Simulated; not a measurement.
Results of a calculation; reference values are marked as such.
Cm81+, 15 electrons, occupied as [Ne] 3s2 3p3 (the NIST ground configuration).

Level of theory: Dirac Kohn-Sham, PBE, spin-unpolarised, spherical densities, finite nucleus; open shells fill j = l - 1/2 first; Fermi nuclear charge, rms radius 5.8153 fm (a radial shooting solver on a logarithmic mesh with Libxc functionals).

Energy parts (hartree):
part                       energy
total                 -22449.9510
kinetic                29966.3772
electron-nucleus      -53907.6275
Hartree                 1727.4418
exchange-correlation    -236.1426

Orbitals (lengths in bohr, moments of r in powers of bohr; <r^-3> diverges for s and p1/2; r(max) is where P^2 peaks):
orbital  occ.  eigenvalue (hartree)    r(max)  <r^-3>
1s1/2       2             -5005.038  0.007510       -
2s1/2       2             -1172.283   0.04525       -
2p1/2       2             -1146.197   0.03184       -
2p3/2       4             -968.4098   0.04116   42350
3s1/2       2             -469.6234    0.1235       -
3p1/2       2             -459.9595    0.1134       -
3p3/2       1             -411.5899    0.1297   12730

The highest occupied level is 3p3/2 at -11199.9 eV. The density falls to 0.001 e/bohr^3 at r = 0.42 bohr. For comparison, the ionisation energy in NIST's Atomic Spectra Database is 11270 eV (theoretical). In exact Kohn-Sham theory the highest level is minus the ionisation energy, but local and semilocal functionals leave it too shallow, through self-interaction and a potential that decays too fast; potentials with the right tail come closer.

Beside tabulated values, note that spin-unpolarised runs miss the spin-polarisation part of the exchange energy of open shells.

The calculation behind this needed 0.05 s of wall time on one thread (processor not recorded).
